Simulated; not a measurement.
A set of 12 reactions (ligand exchange), with CCSD(T)/CBS values in kJ/mol:

```json
{"reaction": "`C=C[SiH2][SiH2]F` + `O[SiH3]` → `C=C[SiH2]O[SiH3]` + `F[SiH3]`", "ΔE": "-120.5"}
{"reaction": "`[SH][Al]1[CH2][SiH2]1` + H–F → `[F][Al]1[CH2][SiH2]1` + H₂S", "ΔE": "-57.8"}
{"reaction": "`N[SiH](O)CCl` + NH₃ → `N[SiH](N)O` + `CCl`", "ΔE": "-67.3"}
{"reaction": "`C#CC[SiH2]C` + `BN` → `BN[SiH2]C` + `C#CC`", "ΔE": "-44.8"}
{"reaction": "`NB[S][GeH3]` + HBr → `NBBr` + `[SH][GeH3]`", "ΔE": "-15.6"}
{"reaction": "`O[SiH2][SiH2][SiH2]F` + `[SiH3]S` → `O[SiH2]S[SiH3]` + `F[SiH2][SiH3]`", "ΔE": "-76.2"}
{"reaction": "`[SiH3]BO[SiH3]` + `N[SiH](N)N` → `N[SiH](N)N[SiH3]` + `BO[SiH3]`", "ΔE": "-78.3"}
{"reaction": "`C[CH2][In]([SH])[N](C)C` + NH₃ → `C[CH2][In]([NH2])[SH]` + `CNC`", "ΔE": "1.4"}
{"reaction": "`FB(F)I` + H–F → `FB(F)F` + HI", "ΔE": "-88.2"}
{"reaction": "`[SiH3][O][Mg][O][SiH3]` + CH₃OH → `C[O][Mg][O][SiH3]` + `O[SiH3]`", "ΔE": "40.8"}
{"reaction": "`C#[C][Zr]([Cl])([Cl])[O]C` + CH₃NH₂ → `C[NH][Zr]([Cl])([Cl])[O]C` + `C#C`", "ΔE": "-45.6"}
{"reaction": "`N[SiH](Cl)BF` + H–F → `N[SiH](F)Cl` + `BF`", "ΔE": "-177.7"}
```

Isolated molecules relaxed with PBE0-D4/def2-TZVP; ΔE leaves out vibrations. CCSD(T)/CBS is the MP2 limit (def2-TZVPP, def2-QZVPP) plus CCSD(T) − MP2 in def2-TZVPP, frozen cores. This one scheme is used for every species. Functionals use def2-TZVPP. Elements past krypton have def2 core potentials. For Br, Ge, I, In, Mg, Zr outer-core shells are correlated without core-valence functions, which leaves a few kJ/mol of doubt a bond. Scalar relativity is left out up to krypton. Each species was taken in one conformer, which may not be the lowest.

Problem. Give the mean, mean absolute and largest difference (level minus CCSD(T)/CBS, kJ/mol) for: PBE-D4, PBE0-D4, ωB97X-V, ωB97M-V, B2PLYP, r2SCAN, PBE0, HF/def2-TZVPP, MP2/def2-TZVPP, CCSD/def2-TZVPP, MP2/def2-QZVPP, SCS-MP2/def2-QZVPP, HF/CBS(def2), CCSD/CBS(def2). (Estimate.)

Solution. The calculation gave: 
```
             level   mean  mean absolute  largest
            PBE-D4    8.7           10.3     29.4
           PBE0-D4    5.3            6.9     19.1
           ωB97X-V   -1.4            3.1     -7.2
           ωB97M-V   -2.8            3.4     -7.5
            B2PLYP   -3.8            4.5    -10.0
            r2SCAN   -0.1            4.1      8.6
              PBE0    4.0            7.3     20.8
     HF/def2-TZVPP  -13.9           15.8    -32.9
    MP2/def2-TZVPP   -2.1            3.9     -9.0
   CCSD/def2-TZVPP   -2.7            3.7    -12.2
    MP2/def2-QZVPP   -2.1            4.1     -9.4
SCS-MP2/def2-QZVPP   -4.6            5.0    -11.8
      HF/CBS(def2)  -14.9           16.8    -33.0
    CCSD/CBS(def2)   -2.3            2.4     -4.7
```

The largest T1 diagnostic in the set is 0.016, for `C#[C][Zr]([Cl])([Cl])[O]C` (customary mark 0.02).

CCSD(T)/CBS is a level of theory with its own doubt, and the functionals carry their triple-zeta basis error, so these figures describe this set and don't rank the functionals.

Wall times of runs on species here (2 to 19 atoms): PBE-D4/def2-TZVPP single point (44 runs), 0.2 to 20 s each on 2 to 4 threads, plus one NVIDIA H100 GPU for 3 of the runs; B97M-V/def2-TZVPP single point (38 runs), 0.45 to 33 s each on 2 to 4 threads, plus one NVIDIA H100 GPU for 2 of the runs; wB97M-V/def2-TZVPP single point (44 runs), 0.55 to 42 s each on 2 to 4 threads, plus one NVIDIA H100 GPU for 3 of the runs; CCSD(T)/def2-QZVPP single point (14 runs), 0.75 to 87 s each on 2 to 4 threads, plus one NVIDIA H100 GPU for 2 of the runs; CCSD(T)/def2-TZVPP single point (44 runs), 0.25 s to 17 min each on 2 to 4 threads, plus one NVIDIA H100 GPU for 6 of the runs; PBE0-D4/def2-TZVP vibrational analysis (37 runs), 1.2 s to 4.6 min each on 2 to 4 threads, plus one NVIDIA H100 GPU for 2 of the runs. They ran on various AMD EPYC, Arm Neoverse and Intel Xeon processors (where recorded). Some hosts and some GPUs were shared with other jobs. The program was a development build.
